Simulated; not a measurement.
```yaml
crystal:
  periodic: [false, false, false]
  atoms:
    - {symbol: W, position_ang: [0.003053, -0.150058, -0.362007]}
    - {symbol: P, position_ang: [-0.015629, -0.115841, 2.339033]}
    - {symbol: H, position_ang: [1.011675, 0.882153, 2.562989]}
    - {symbol: H, position_ang: [-1.053243, 0.874536, 2.548861]}
    - {symbol: C, position_ang: [0.016584, -0.126515, -2.362646]}
    - {symbol: O, position_ang: [0.024479, -0.091906, -3.540724]}
    - {symbol: C, position_ang: [2.050525, -0.160820, -0.206852]}
    - {symbol: O, position_ang: [3.213238, -0.169526, -0.073365]}
    - {symbol: C, position_ang: [-2.046342, -0.155724, -0.234514]}
    - {symbol: O, position_ang: [-3.210738, -0.161345, -0.116480]}
    - {symbol: C, position_ang: [0.004055, 1.894181, -0.140990]}
    - {symbol: O, position_ang: [0.004298, 3.049007, 0.043893]}
    - {symbol: C, position_ang: [-0.000022, -2.200365, -0.270337]}
    - {symbol: O, position_ang: [-0.001942, -3.367787, -0.186839]}
basis:
  gaussian: {orbitals: def2-TZVPD}
magnetization: {spin_polarized: true, initial_magnetization: 1}
hamiltonian: {xc: pbe0, dispersion: d4}
scf: {omitted_lower_state_checks: [starts]}
output: {orbitals: {seedname: orbitals}}
```

```sh
$ dft run in.yaml --threads 4 --pin off --events-out ev --progress --plain --max-ram 6963MiB
```

**Question.** Does this run fit into the memory that it is given?

**Answer.** No. It has 489 basis functions, and the program plans for 8 GiB where 7 GiB are given.

Timing: the PBE0-D4/def2-TZVPD single point behind this (14 atoms in its input) lasted 15 s of wall time on 4 threads of Arm Neoverse V1. The host was shared, so the time is rough. The program was a development build.
